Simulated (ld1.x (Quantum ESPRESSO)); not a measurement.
**Pseudopotential generation for At (Z = 85): PAW, BLYP, scalar-relativistic.**

* Element: At (Z = 85)
* Generator: ld1.x (Quantum ESPRESSO) 7.5
* Type: PAW
* Functional: BLYP
* Relativity: scalar-relativistic
* Frozen core: [Xe] 4f14
* Valence charge: 17
* Reference configuration: 5d10 6s2 6p5
* Partial waves: 6s (bound): rcut 1.45, rcutus 1.90 bohr; 6s channel at 0.1 Ry: rcut 1.45, rcutus 1.90 bohr; 6p (bound): rcut 1.35, rcutus 1.65 bohr; 6p channel at 3.25 Ry: rcut 1.35, rcutus 1.65 bohr; 5d (bound): rcut 0.85, rcutus 1.15 bohr; 5d channel at -1.1 Ry: rcut 0.85, rcutus 1.15 bohr
* Local potential: all-electron potential smoothed inside 1.60 bohr (lloc = -1)
* Core correction: Bessel-smoothed model core inside 1.05 bohr
* Augmentation charge: PSQ, inside the norm-conserving radii

Does the generator finish with these settings?

No. ld1.x (Quantum ESPRESSO) 7.5 stopped with "run_pseudo: Errors in PS-KS equation": the pseudo-atom solver did not find the valence states with the expected number of nodes, which is the usual sign of a ghost state. Before that it printed "Warning: n=2, l=1 expected 0 nodes, found 1".

Time and hardware: the calculation behind this lasted 0.88 s of wall time on one thread (processor not recorded).
